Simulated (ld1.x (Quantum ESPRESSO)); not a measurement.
Building the PAW potential for beryllium (PBE, non-relativistic).

* Element: Be (Z = 4)
* Generator: ld1.x (Quantum ESPRESSO) 7.5
* Type: PAW
* Functional: PBE
* Relativity: non-relativistic
* Frozen core: [He]
* Valence charge: 2
* Reference configuration: 2s2 2p0
* Partial waves: 2s (bound): rcut 2.15, rcutus 2.30 bohr; 2s channel at 0.05 Ry: rcut 2.15, rcutus 2.30 bohr; 2p (bound, empty): rcut 2.85, rcutus 3.30 bohr; 2p channel at 1.55 Ry: rcut 2.85, rcutus 3.30 bohr
* Local potential: all-electron potential smoothed inside 3.15 bohr (lloc = -1)
* Core correction: Bessel-smoothed model core inside 1.25 bohr
* Augmentation charge: BG, radius 1.80 bohr

(1) Does this generation succeed?

Results:

(1) No. ld1.x (Quantum ESPRESSO) 7.5 stopped with "new_paw_hamiltonian: negative rho": the spherical valence density built from the smooth waves and the augmentation charge turned negative at some radius.

Time and hardware: the calculation behind this lasted 0.3 s of wall time on one thread (processor not recorded).
